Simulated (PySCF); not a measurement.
## SMILES [H][Sn]([H])([H])[F], FH3Sn: shieldings with and without spin–orbit coupling

Bonds (- single, = double, # triple, : aromatic): Sn1-F2 1.944 Å. Sn1 carries H3, H4, H5.

Level of theory for the GIAO shieldings: PBE0/pcJ-1 (dyall-v2z on Sn), no solvent, Gaussian nuclear model, structure from PBE0-D3(BJ)/def2-SVP (PySCF 2.14.0).

Equivalent atoms are averaged.

Isotropic shieldings, non-relativistic:
```
   atoms  σ (ppm)
     Sn1     2733
      F2    471.4
H3/H4/H5    26.11
```

**Question.** Give the shieldings of the two-component calculation and the changes.

**Answer.** 
```tsv
atoms	place against the nearest atom past Zn	scalar change	spin change	σ, full (ppm)
Sn1	itself	-35	+855	3553
F2	bonded	-12.7	+11.7	470.4
H3/H4/H5	bonded	-0.52	-2.08	23.51
```

Scalar change: spin-free X2C less non-relativistic. Spin change: spin–orbit X2C less spin-free X2C; at a heavy nucleus it also holds the spin-dependent field terms, which shield all compounds of the element alike (a few ppm at F already). At H3/H4/H5 (bonded): deshielded by 2.08 ppm, so its chemical shift rises against a spin-free estimate.

**Question.** How much does spin–orbit coupling lower the total energy, and what happens to the HOMO–LUMO gap?

**Answer.** With screened-nuclear spin–orbit coupling the energy falls by 22.8 eV, nearly all of it in the cores of the heavy atoms; the gap goes from 8.73 to 8.67 eV.

Timing: 3 timed runs behind this (PBE0/pcJ-1 Sn:dyall-v2z NMR shielding; inputs of 5 atoms) took 13 to 46 s of wall time each, on one thread of Arm Neoverse V2. The hosts were shared with other jobs.
